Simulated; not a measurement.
Successive ionisation energies (eV) of one element, from differences of total energies of ions in their ground configurations, starting at charge 66: 7644.5, 7857.3, 8025.4, 8194.3, 8363.8, 8533.5, 8999.7, 9142.6, 9282.4, 9472.0, 9617.3, 9759.6, 10055.4, 10206.2, 23662, 24044, 24414, 24929, 25319. Method: non-relativistic Kohn-Sham, TPSS, spin-polarised, spherical densities, point nucleus; open shells are filled with parallel spins first (spin-orbit coupling, left out, can overturn this in heavy ions); meta-GGA in the generalised Kohn-Sham scheme; relativity is left out, which matters for an element this heavy; computed with a radial shooting solver on a logarithmic mesh with Libxc functionals. Which element is it?

Answer. Thorium (Z = 90). The first species listed is Th66+ in [Ar] 3d6, the last Th84+ in [He] 2s2 2p2.

Run times: 20 timed runs behind this took 0.05 to 0.11 s of wall time each (median 0.08 s), on one thread (processor not recorded).
